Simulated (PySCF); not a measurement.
CH7InS, neutral, multiplicity 1. Atoms are numbered in the order given.

```xyz
10

In    -0.3725    -0.3969    -0.4498
H      0.0624    -2.0499    -0.0550
H     -2.0305     0.1432    -0.2588
C      1.0349     0.8392    -1.5970
H      0.8380     1.9188    -1.4423
H      0.9200     0.6257    -2.6794
H      2.0838     0.6158    -1.3176
S      0.4920     0.6660     2.1158
H      1.8184     0.5419     1.8285
H      0.4762     1.9612     1.6920
```
Charge 0, spin multiplicity 1.

Coordinates come from a PBE-D3(BJ)/def2-SVP optimisation. The def2 effective core potentials stand for the cores of In; spin–orbit coupling is left out.

Level of theory: TDA-PBE/def2-SVPD (PySCF).

Vertical excitations. Gas-phase values at a fixed geometry.

```json
[
 {"state": "S1", "energy (eV)": "4.65", "λ (nm)": "267", "f": "0.001", "main pairs": "HOMO→LUMO 99 %"},
 {"state": "S2", "energy (eV)": "4.66", "λ (nm)": "266", "f": "0.000", "main pairs": "HOMO→LUMO+1 100 %"},
 {"state": "S3", "energy (eV)": "4.96", "λ (nm)": "250", "f": "0.003", "main pairs": "HOMO−1→LUMO 98 %"},
 {"state": "S4", "energy (eV)": "4.97", "λ (nm)": "249", "f": "0.009", "main pairs": "HOMO−1→LUMO+1 99 %"},
 {"state": "S5", "energy (eV)": "5.20", "λ (nm)": "239", "f": "0.001", "main pairs": "HOMO→LUMO+2 99 %"},
 {"state": "S6", "energy (eV)": "5.50", "λ (nm)": "225", "f": "0.008", "main pairs": "HOMO−1→LUMO+2 98 %"},
 {"state": "S7", "energy (eV)": "6.17", "λ (nm)": "201", "f": "0.001", "main pairs": "HOMO−2→LUMO+1 99 %"},
 {"state": "S8", "energy (eV)": "6.23", "λ (nm)": "199", "f": "0.148", "main pairs": "HOMO−2→LUMO 91 %"},
 {"state": "S9", "energy (eV)": "6.33", "λ (nm)": "196", "f": "0.145", "main pairs": "HOMO→LUMO+3 68 %, HOMO→LUMO+4 17 %"},
 {"state": "S10", "energy (eV)": "6.44", "λ (nm)": "192", "f": "0.030", "main pairs": "HOMO−1→LUMO+3 69 %, HOMO−1→LUMO+4 24 %"},
 {"state": "T1", "energy (eV)": "4.55", "λ (nm)": "273", "f": "0", "main pairs": "HOMO→LUMO 98 %"},
 {"state": "T2", "energy (eV)": "4.64", "λ (nm)": "267", "f": "0", "main pairs": "HOMO→LUMO+1 99 %"},
 {"state": "T3", "energy (eV)": "4.80", "λ (nm)": "258", "f": "0", "main pairs": "HOMO−1→LUMO 95 %"},
 {"state": "T4", "energy (eV)": "4.92", "λ (nm)": "252", "f": "0", "main pairs": "HOMO−1→LUMO+1 99 %"}
]
```
Triplets are in the Tamm–Dancoff approximation.
